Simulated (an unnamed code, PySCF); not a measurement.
Gas-phase reaction 2 R1 → P1, each structure at its B3LYP-D3(BJ)/def2-SVP stationary point, reached from a drawn start (curvature not checked).
R1, Cl3Fe (SMILES [Cl][Fe]([Cl])[Cl]) (charge 0, multiplicity 6):
```xyz
4

Fe    -0.0001     0.0000    -0.0022
Cl     2.1505    -0.0097    -0.0083
Cl    -1.0669     1.8674    -0.0010
Cl    -1.0835    -1.8577     0.0115
```
P1, Cl6Fe2 (SMILES [Cl][Fe]1([Cl])<-[Cl][Fe]([Cl])([Cl])<-[Cl]1) (charge 0, multiplicity 11):
```
atom    x (Å)    y (Å)    z (Å)
----  -------  -------  -------
Fe     1.6420  -0.0016   0.0014
Fe    -1.6420   0.0016  -0.0011
Cl     0.0017   1.7096   0.0049
Cl    -0.0017  -1.7096  -0.0022
Cl     2.7553  -0.0067   1.8358
Cl     2.7551   0.0014  -1.8331
Cl    -2.7581  -0.0009   1.8316
Cl    -2.7523   0.0062  -1.8373
```

P less R. No zero-point or thermal terms; open shells are unrestricted; no spin–orbit coupling. One arrangement of each flexible species, with no search for the lowest. The spin states of the d-block species are the ones drawn and need not be the lowest.

Correlated levels freeze the cores. CBS: X⁻³ extrapolation of the correlation energy, Hartree–Fock from the larger set.

Programs: unnamed code (Gaussian basis) for Hartree–Fock, density functionals and correlated methods; PySCF for the D3/D4 terms. No computed number here is a measurement.

Task: What is the computed reaction energy (HF/def2-QZVPP)?

Result: -25.2 kcal/mol

Task: What reaction energy does PBE0-D4/def2-TZVPP give?

Result: -36.2 kcal/mol

Task: Give the reaction energy at the level MP2/CBS(def2-TZVPP, def2-QZVPP) + ΔCCSD(T)/def2-SVP.

Result: -37.1 kcal/mol

The unnamed code is a quantum-chemistry and plane-wave program.
